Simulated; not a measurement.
The silver ion Ag4+, 43 electrons, occupied as [Ar] 3d10 4s1 4p6 4d7 5p1 (not the ground configuration). Calculated with a radial shooting solver on a logarithmic mesh with Libxc functionals: Dirac Kohn-Sham, revPBE, spin-unpolarised, spherical densities, finite nucleus; open shells fill j = l - 1/2 first; Fermi nuclear charge, rms radius 4.5454 fm.

Radial electron density D(r) = 4 pi r^2 rho(r):

```
   r/bohr * D(r) (the largest magnitude, 75.9, reaches the edge; | marks zero)
 0.001065 |*
 0.001409 | *
  0.00188 |  *
 0.002487 |   *
 0.003291 |      *
 0.004354 |         *
 0.005807 |               *
 0.007684 |                     *
  0.01017 |                             *
  0.01345 |                                    *
  0.01794 |                                          *
  0.02374 |                                           *
  0.03141 |                                        *
  0.04189 |                                     *
  0.05543 |                                        *
  0.07334 |                                                 *
  0.09704 |                                                      *
   0.1294 |                                               *
   0.1713 |                                     *
   0.2266 |                                       *
   0.2998 |                                           *
   0.3999 |                               *
   0.5291 |              *
      0.7 |           *
   0.9262 |           *
    1.235 |       *
    1.635 |  *
    2.163 |*
    2.885 *
    3.817 *
     5.05 *
    6.682 *
```

D(r) has 4 maxima, at r = 0.0219, 0.0963, 0.288, 0.848 bohr, and minima at 0.0436, 0.189, 0.657 bohr, inside which lie 2.05, 11.18, 29.11 electrons.

Time and hardware: the calculation behind this took 0.14 s of wall time on one thread (processor not recorded).
